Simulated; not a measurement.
System: GaOFH4, charge 0, singlet. GaOFH4 (SMILES O.[F][GaH2]).
B3LYP-D3(BJ)/def2-TZVP minimum from the program:
```
Ga
F 1 1.8155
H 1 1.5575 2 112.93
H 1 1.5646 3 130.55 2 -156.11
O 1 2.1730 3 103.68 2 86.41
H 5 0.9655 1 114.87 3 139.30
H 5 0.9739 6 106.95 1 -101.05
```

Quantity: atomisation energy (electronic, to ground-state atoms), in kcal/mol. UHF or UKS for unpaired electrons; spin-orbit terms are left out. Correlated methods leave the cores frozen (noble-gas shells, and filled d and f shells in the p block). No relativity. CBS(X,Y): correlation extrapolated as X^-3, Hartree-Fock from the larger set. A bracket is a step between two methods taken in the basis named. Double hybrids freeze cores in their MP2 part. For partners of very few electrons the exact lower level stands in for a higher one.

CCSD(T)/CBS(cc-pVTZ,cc-pVQZ) + [CCSDT(Q) - CCSD(T)]/cc-pVDZ gives 503.8 kcal/mol.

Problem. What does PBE/def2-TZVPD give here, and how do the other levels compare?

Solution. PBE gives 495.0 kcal/mol, 8.8 kcal/mol below it. Differences of the others: PBE0/def2-TZVPD -19.3; wB97M-V/def2-TZVPD -7.7; B2PLYP/def2-TZVPD -15.0; CCSD(T)/CBS(cc-pVTZ,cc-pVQZ) -0.7 kcal/mol.
